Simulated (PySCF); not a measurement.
Compound: C4H8FGaS.
Geometry (GFN2-xTB, Å), atoms numbered from 1 in this order:
```
atom  x, y, z in Å
C1     3.440    0.916   -0.845
C2     2.525    0.170   -0.586
Ga3    1.103   -1.096   -0.124
S4    -0.812    0.446   -0.948
C5    -0.918    1.367    0.610
C6    -1.992   -0.887   -0.612
F7    -1.411   -1.823    0.202
H8     4.235    1.571   -1.077
H9     0.809   -1.164    1.397
H10    0.899   -2.291   -1.081
H11   -1.897    1.832    0.682
H12   -0.144    2.128    0.563
H13   -0.724    0.702    1.451
H14   -2.239   -1.368   -1.561
H15   -2.879   -0.497   -0.105
```

The closed-shell SCF was solved with PySCF and density fitting under several settings on one GFN2-xTB geometry (grid level 2 and gas phase unless stated).

| settings | basis functions | SCF cycles | E (Eh) | HOMO (eV) | LUMO (eV) | dipole (D) |
| --- | --- | --- | --- | --- | --- | --- |
| PBE0/pcSseg-1 | 190 | 13 | -2579.1070 | -7.15 | -0.20 | 5.45 |
| B3LYP/def2-SVPD | 232 | 12 | -2579.5634 | -6.93 | -0.64 | 5.29 |
| LC-wPBE/6-311G**, energy threshold 1e-08 Eh | 208 | 11 | -2579.5492 | -9.85 | 1.77 | 5.48 |
| BP86/def2-SVP, damping 0.1 at the start, DIIS from the seventh cycle | 160 | 22 | -2579.7654 | -5.88 | -0.91 | 5.44 |
| PBE/3-21G, IEF-PCM cyclohexane, start guess vsap | 96 | 13 | -2566.4364 | -5.88 | -0.65 | 6.08 |

Problem. Estimate the rows for these settings: (1) BP86/def2-SVPD; (2) KT2/pcSseg-1.

Solution. 
| settings | basis functions | SCF cycles | E (Eh) | HOMO (eV) | LUMO (eV) | dipole (D) |
| --- | --- | --- | --- | --- | --- | --- |
| BP86/def2-SVPD | 232 | 14 | -2579.7914 | -6.06 | -1.29 | 5.23 |
| KT2/pcSseg-1 | 190 | 14 | -2595.1284 | -5.94 | -1.23 | 5.36 |

Problem. Over all rows, what range does the HOMO–LUMO gap span?

Solution. From 4.71 eV (KT2/pcSseg-1) to 11.62 eV (LC-wPBE/6-311G**, energy threshold 1e-08 Eh). The functional of the narrowest has no exact exchange, that of the widest range-separated exact exchange.

Problem. And the dipole moment?

Solution. From 5.23 D (BP86/def2-SVPD) to 6.08 D (PBE/3-21G, IEF-PCM cyclohexane, start guess vsap); the largest is 1.16 times the smallest, and the median is 5.44 D.

Problem. Compare two rows with the functional BP86: BP86/def2-SVPD and BP86/def2-SVP, damping 0.1 at the start, DIIS from the seventh cycle. Which energy is lower, and by how much?

Solution. BP86/def2-SVPD (232 functions) lies 0.0260 Eh or 16 kcal/mol below BP86/def2-SVP, damping 0.1 at the start, DIIS from the seventh cycle (160 functions).

Cycle counts include a coarse-grid stage where the run had one. All basis functions are spherical, in the Pople sets too. KT2 was designed for NMR shieldings or shifts; total energies of different functionals aren't comparable. Geometry: GFN2-xTB, one conformer.

Wall-clock times with 15 atoms in the input: TDDFT PBE/3-21G, 12 s; PBE0/pcSseg-1 NMR shielding, 33 s; KT2/pcSseg-1 indirect spin-spin coupling, 39 s; BP86/def2-SVP NMR shielding, 41 s; BP86/def2-SVPD NMR shielding, 45 s; LC-wPBE/6-311G** NMR shielding, 49 s; TDDFT B3LYP/def2-SVPD, 49 s. They ran on one thread of Arm Neoverse V2 (where recorded). This isn't a like-for-like benchmark. Some hosts were shared, so the times are rough.
